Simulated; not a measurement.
Values are calculated unless marked as measured or tabulated.
Bh2.75+, configuration [Rn] 5f14 6d3.25 7p1 (fractional occupations, a model configuration). Code: a radial shooting solver on a logarithmic mesh with Libxc functionals. Model: scalar-relativistic Kohn-Sham, PBE, spin-unpolarised, spherical densities, finite nucleus; Fermi nuclear charge, rms radius 5.97 fm (estimated from 0.836 A^(1/3) + 0.57 fm).

Normalised radial functions P(r) = r R(r), r in bohr:

| r | 6p | 7p |
|---|---|---|
| 0.001656 | 0.0100 | 0.0039 |
| 0.002677 | 0.0205 | 0.0080 |
| 0.004291 | 0.0406 | 0.0158 |
| 0.006879 | 0.0769 | 0.0298 |
| 0.01112 | 0.1343 | 0.0520 |
| 0.01782 | 0.1958 | 0.0759 |
| 0.0288 | 0.1958 | 0.0758 |
| 0.04618 | 0.0270 | 0.0103 |
| 0.07403 | -0.2470 | -0.0958 |
| 0.1196 | -0.1445 | -0.0553 |
| 0.1918 | 0.3589 | 0.1393 |
| 0.31 | -0.0114 | -0.0088 |
| 0.497 | -0.5473 | -0.2040 |
| 0.7967 | 0.4774 | 0.2104 |
| 1.288 | 1.0260 | 0.2378 |
| 2.064 | 0.4255 | -0.4187 |
| 3.309 | 0.0479 | -0.6381 |
| 5.348 | 0.0008 | -0.2201 |
| 8.574 | 0.0000 | -0.0141 |

6p: eigenvalue -72.994 eV, 4 radial nodes at r = 0.0484, 0.137, 0.308, 0.670 bohr, <r> = 1.31 bohr, 90 % of the charge inside 1.88 bohr. 7p: eigenvalue -20.302 eV, 5 radial nodes at r = 0.0484, 0.137, 0.306, 0.653, 1.56 bohr, <r> = 3.21 bohr, 90 % of the charge inside 4.55 bohr.

The run behind this took 0.2 s of wall time on one thread (processor not recorded).
